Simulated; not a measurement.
Values are calculated unless marked as measured or tabulated.
Mn V, 21 electrons, occupied as [Ne] 3p6 3d3 4f2 (not the ground configuration). Level of theory: Dirac Kohn-Sham, PBE, spin-unpolarised, spherical densities, finite nucleus; open shells fill j = l - 1/2 first; Fermi nuclear charge, rms radius 3.7057 fm (a radial shooting solver on a logarithmic mesh with Libxc functionals).

Normalised radial functions P(r) = r R(r) (large component), r in bohr:

```
   r/bohr * 2p1/2, o 3d3/2, + 3d5/2 (the largest magnitude, 1.96, reaches the edge; | marks zero, & curves that meet)
 0.005179 &
 0.007788 &*
  0.01162 & *
  0.01747 &   *
  0.02607 &      *
   0.0392 &            *
  0.05848 |&                     *
  0.08794 | &                                  *
   0.1322 |   &                                             *
   0.1973 |        &                                             *
   0.2967 |                &                          *
   0.4426 |                       * &
   0.6656 |      *                      &
   0.9929 |*                        &
    1.493 *            &
    2.245 *   &
     3.35 &
    5.037 &
    7.515 &
```

2p1/2: eigenvalue -734.40 eV, 0 radial nodes, <r> = 0.245 bohr, 90 % of the charge inside 0.401 bohr. 3d3/2: eigenvalue -87.102 eV, 0 radial nodes, <r> = 0.862 bohr, 90 % of the charge inside 1.38 bohr. 3d5/2 (empty): eigenvalue -86.902 eV, 0 radial nodes, <r> = 0.864 bohr, 90 % of the charge inside 1.38 bohr.

Timing: the run behind this took 0.07 s on one thread of Arm Neoverse V2. The host was shared, so the time is rough.
